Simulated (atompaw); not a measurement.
# PBE PAW (atompaw) dataset for niobium (Nb), scalar-relativistic all-electron reference.

atompaw 4.2.0.5 input, output lines left out:

```
Nb 41
GGA-PBE scalarrelativistic loggrid 1500 logderivrange -5 5 251
5 5 4 0 0 0
5 0 1
5 1 0
4 2 4
0 0 0
c
c
c
c
v
c
c
v
v
c
v
2
2.90 2.40 2.20 2.05
y
0.05
n
n
y
2.95
n
modrrkj vanderbiltortho besselshape
bessel
2.90
2.90
1.90
2.75
2.85
2.90
```

All-electron outer shells of the reference configuration (PBE, scalar-relativistic, ld1.x):

| shell | level (eV) | outermost node (bohr) | outermost maximum (bohr) |
| --- | --- | --- | --- |
| 3d | -196.29 | – | 0.33 |
| 4s | -58.39 | 0.53 | 1.04 |
| 4p | -34.52 | 0.54 | 1.12 |
| 5s | -3.98 | 1.41 | 3.08 |
| 4d | -3.04 | 0.55 | 1.49 |
| 5p | -1.11 | 1.63 | 4.26 |

Q: Is a potential produced?

A: No. atompaw 4.2.0.5 stopped with "atompaw: The overlap operator has at least one negative eigenvalue!": the overlap operator built from these waves and projectors is not positive definite.

Time and hardware: the atompaw run behind this lasted 4.6 s of wall time on one thread (processor not recorded).
